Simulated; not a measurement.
Starting geometry of a relaxation: C2H8GaN (intended: SMILES CN[CH2][GaH2]), torsions set: C1-N2-C3-Ga4 = 0 deg, H5-C1-N2-C3 = 180 deg, N2-C3-Ga4-H11 = -60 deg.

```xyz
12

C     -1.0335     0.7800     0.4043
N     -0.9616    -0.6679     0.3336
C      0.3326    -1.1459    -0.0622
Ga     1.6364     0.2445    -0.3966
H     -2.0834     1.0185     0.7202
H     -0.7536     1.2713    -0.5456
H     -0.3518     1.2013     1.1696
H     -1.6533    -0.9975    -0.3917
H      0.6791    -1.8063     0.7722
H      0.1822    -1.8481    -0.9230
H      1.2593     1.3255    -1.5885
H      2.7475     0.6248     0.5077
```
Charge 0, spin multiplicity 1.

The numbers are results of B3LYP (VWN5)/def2-TZVP, restricted, not measurements.

After 19 energy evaluations the energy has fallen by 65.8 kJ/mol and the intended bonds are there. The end point (C1): minimum. The set torsions now read -68, 175, -17°.

Final geometry:
```xyz
12

C     -1.3638     0.6598     0.6172
N     -1.0124    -0.5828    -0.0449
C      0.3884    -0.9562     0.1390
Ga     1.7914     0.1969    -0.7436
H     -2.3891     0.9375     0.3691
H     -0.7046     1.5084     0.3525
H     -1.3051     0.5272     1.7007
H     -1.2312    -0.5178    -1.0319
H      0.5936    -1.0312     1.2108
H      0.5438    -1.9696    -0.2519
H      1.3588     1.1891    -1.8986
H      3.3301     0.0387    -0.4184
```

Another start of this set ends 16.14 kJ/mol lower at this level (bonds 1 C–Ga, 5 C–H, 2 C–N, 2 Ga–H, 1 Ga–N, 1 H–N; C1). Bonds are judged by distance (1.2 times the sum of covalent radii, 1.32 for bridging hydrogen, 1.5 where pieces are held stiffly; atoms across a flat four-ring of two O, N, S or halogen bridges, and doubly bridged s-block atoms, are not joined).
